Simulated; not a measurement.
The numbers below are computed, except where a source is named.
Rn LXXXV, configuration [He]. Level of theory: Dirac Kohn-Sham, exchange-only PBE, spin-unpolarised, spherical densities, finite nucleus; Fermi nuclear charge, rms radius 5.6915 fm (a radial shooting solver on a logarithmic mesh with Libxc functionals).

Normalised radial functions P(r) = r R(r) (large component), r in bohr:

r           1s1/2
0.0009054  2.2650
0.001054   2.5187
0.001217   2.7796
0.001417   3.0768
0.001637   3.3787
0.001905   3.7175
0.0022     4.0556
0.002541   4.4069
0.002958   4.7871
0.003417   5.1495
0.003977   5.5251
0.004593   5.8635
0.005348   6.1879
0.006176   6.4487
0.00719    6.6559
0.008303   6.7693
0.009589   6.7839
0.01116    6.6747
0.01289    6.4409
0.01501    6.0507
0.01733    5.5496
0.02018    4.8993
0.0233     4.1971
0.02713    3.4084
0.03133    2.6641
0.03618    1.9700
0.04212    1.3361
0.04865    0.8569
0.05664    0.4882

1s1/2: eigenvalue -110675 eV, 0 radial nodes, <r> = 0.0150 bohr, 90 % of the charge inside 0.0275 bohr.

Time and hardware: the run behind this took 0.01 s (wall time) on one thread (processor not recorded).
